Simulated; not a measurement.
Isolated molecules relaxed with PBE0-D4/def2-TZVP; ΔE leaves out vibrations. CCSD(T)/CBS is the MP2 limit (def2-TZVPP, def2-QZVPP) plus CCSD(T) − MP2 in def2-TZVPP, frozen cores. def2 core potentials past Kr. For In outer-core shells are correlated without core-valence functions, which leaves a few kJ/mol of doubt a bond. One conformer a species, not always the lowest.

`CB(C)C=S` + `[OH][InH2]` → `C[O][InH2]` + `CBC=S`  (substitution at a C–B bond)

```json
{"species": "`CB(C)C=S`", "CCSD(T)/CBS(def2) energy (Eh)": "-540.92984"}
{"species": "`[OH][InH2]`", "CCSD(T)/CBS(def2) energy (Eh)": "-266.78179"}
{"species": "`C[O][InH2]`", "CCSD(T)/CBS(def2) energy (Eh)": "-306.01914"}
{"species": "`CBC=S`", "CCSD(T)/CBS(def2) energy (Eh)": "-501.64970"}
```

Work out ΔE.

ΔE = (-306.01914) + (-501.64970) − (-540.92984) − (-266.78179) = 0.04279 Eh = +112.3 kJ/mol.

Largest T1 diagnostic among the species: 0.019.

From PBE to PBE0 (25 % exact exchange), in def2-TZVPP and without D4, ΔE moves by +6.3 kJ/mol.

Wall-clock times of runs on species here (5 to 12 atoms): PBE0-D4/def2-TZVPP single point (4 runs), 0.96 to 3.1 s each; PBE0-D4/def2-TZVP vibrational analysis (3 runs), 24 to 98 s each. They ran on 2 to 4 threads of various AMD EPYC and Arm Neoverse processors. The hosts were shared with other jobs. The program was a development build.
